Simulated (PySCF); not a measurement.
CH8Si2. Atoms are numbered in the order given.

```xyz
11

Si     1.4664     0.6553    -0.0051
C      0.2537    -0.7934    -0.1379
Si    -1.5712    -0.3275     0.0624
H      2.8874     0.1857    -0.1741
H      1.1733     1.6795    -1.0687
H      1.3408     1.3190     1.3403
H      0.5151    -1.5491     0.6340
H      0.3902    -1.2827    -1.1264
H     -1.9743     0.6672    -0.9933
H     -1.8053     0.2935     1.4136
H     -2.4541    -1.5410    -0.0641
```
Charge 0, spin multiplicity 1.

Geometry optimised at PBE-D3(BJ)/def2-SVP.

Level of theory: PBE/def2-TZVPD (PySCF).

Mulliken values depend strongly on the basis, most of all with diffuse functions as here. Atomic charges (e):

| atom | IAO | Mulliken | meta-Löwdin |
|---|---|---|---|
| Si1 | 0.56 | 0.03 | 0.43 |
| C2 | -0.81 | -0.34 | -0.66 |
| Si3 | 0.56 | 0.03 | 0.43 |
| H4 | -0.10 | -0.04 | -0.08 |
| H5 | -0.11 | -0.01 | -0.08 |
| H6 | -0.11 | -0.01 | -0.08 |
| H7 | 0.17 | 0.21 | 0.14 |
| H8 | 0.17 | 0.21 | 0.14 |
| H9 | -0.11 | -0.01 | -0.08 |
| H10 | -0.11 | -0.01 | -0.08 |
| H11 | -0.10 | -0.04 | -0.08 |
